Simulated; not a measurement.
## Cost against result

The pair of C2H3O2⁻ (SMILES CC(=O)[O-], atoms 1–7) and C3H3N (SMILES C=CC#N, atoms 8–14), both closed shells, in one local arrangement (a lower one may exist), relaxed at PBE0-D4/def2-TZVPD:

C1  (0.042, -0.588, -2.123)
C2  (0.355, 0.910, -1.938)
O3  (-0.156, 1.438, -0.913)
O4  (1.065, 1.454, -2.797)
H5  (0.523, -0.989, -3.017)
H6  (-1.041, -0.730, -2.196)
H7  (0.379, -1.150, -1.245)
C8  (0.837, 0.190, 2.138)
C9  (-0.385, 0.092, 1.616)
C10  (-1.438, -0.556, 2.317)
N11  (-2.309, -1.075, 2.869)
H12  (1.092, -0.214, 3.112)
H13  (1.608, 0.693, 1.567)
H14  (-0.571, 0.524, 0.609)
(Å)

Interaction energies are counterpoise-corrected; the time is that of the whole pair.

Computed with an electronic-structure code (basis: as named in each row); correlated methods freeze the cores. B3LYP uses VWN-RPA correlation. Extrapolation: Hartree–Fock as exp(−7.88 √X), correlation as X^−2.97.

Times are rough, for one single point on 2 threads of a shared host (AMD EPYC 7R13), with one NVIDIA H100 (or a share of it) where marked.

The estimate by CCSD(T) at an estimated basis limit (MP2 extrapolated from triple and quadruple zeta, plus CCSD(T) − MP2 in triple zeta) is -0.694 eV.

```json
{"method": "HF", "basis": "STO-3G", "time (s)": "under 1", "interaction energy (eV)": "-0.395", "method less estimate": "0.298"}
{"method": "SPW92", "basis": "def2-SVP", "time (s)": "2", "interaction energy (eV)": "-0.900", "method less estimate": "-0.206"}
{"method": "PBE-D4", "basis": "STO-3G", "time (s)": "2", "interaction energy (eV)": "-1.123", "method less estimate": "-0.430"}
{"method": "B3LYP-D4", "basis": "6-31G", "time (s)": "2", "interaction energy (eV)": "-0.763", "method less estimate": "-0.069"}
{"method": "PBE-D4", "basis": "def2-SVP", "time (s)": "3", "interaction energy (eV)": "-0.762", "method less estimate": "-0.068"}
{"method": "PBE0-D4", "basis": "def2-SVP", "time (s)": "3", "interaction energy (eV)": "-0.749", "method less estimate": "-0.055"}
{"method": "PBE0-D4", "basis": "def2-TZVPPD", "time (s)": "3 (H100)", "interaction energy (eV)": "-0.744", "method less estimate": "-0.050"}
{"method": "PBE-D4", "basis": "def2-TZVPPD", "time (s)": "3 (H100)", "interaction energy (eV)": "-0.746", "method less estimate": "-0.052"}
{"method": "r2SCAN-D4", "basis": "def2-TZVPPD", "time (s)": "3 (H100)", "interaction energy (eV)": "-0.746", "method less estimate": "-0.052"}
{"method": "BLYP-D4", "basis": "def2-TZVPPD", "time (s)": "4 (H100)", "interaction energy (eV)": "-0.703", "method less estimate": "-0.010"}
{"method": "revPBE-D4", "basis": "def2-TZVPPD", "time (s)": "4 (H100)", "interaction energy (eV)": "-0.698", "method less estimate": "-0.005"}
{"method": "HSE06-D4", "basis": "def2-TZVPPD", "time (s)": "4 (H100)", "interaction energy (eV)": "-0.743", "method less estimate": "-0.050"}
{"method": "B3LYP-D4", "basis": "def2-TZVPPD", "time (s)": "4 (H100)", "interaction energy (eV)": "-0.720", "method less estimate": "-0.027"}
{"method": "B97M-V", "basis": "def2-TZVPPD", "time (s)": "5 (H100)", "interaction energy (eV)": "-0.711", "method less estimate": "-0.018"}
{"method": "wB97X-V", "basis": "def2-TZVPPD", "time (s)": "6 (H100)", "interaction energy (eV)": "-0.701", "method less estimate": "-0.008"}
{"method": "B2PLYP", "basis": "def2-TZVPPD", "time (s)": "7 (H100)", "interaction energy (eV)": "-0.644", "method less estimate": "0.049"}
{"method": "wB97M-V", "basis": "def2-TZVPPD", "time (s)": "8 (H100)", "interaction energy (eV)": "-0.705", "method less estimate": "-0.011"}
{"method": "CCSD(T)", "basis": "def2-SVP", "time (s)": "8 (H100)", "interaction energy (eV)": "-0.555", "method less estimate": "0.138"}
{"method": "wB97M-V", "basis": "def2-SVP", "time (s)": "9", "interaction energy (eV)": "-0.692", "method less estimate": "0.001"}
{"method": "MP2", "basis": "def2-QZVPPD", "time (s)": "18 (H100)", "interaction energy (eV)": "-0.689", "method less estimate": "0.005"}
{"method": "CCSD(T)", "basis": "def2-TZVPPD", "time (s)": "29 (H100)", "interaction energy (eV)": "-0.663", "method less estimate": "0.030"}
```

T1 diagnostic: at most 0.018. The restricted Hartree–Fock reference is unstable towards an unrestricted one at one or more of these structures.
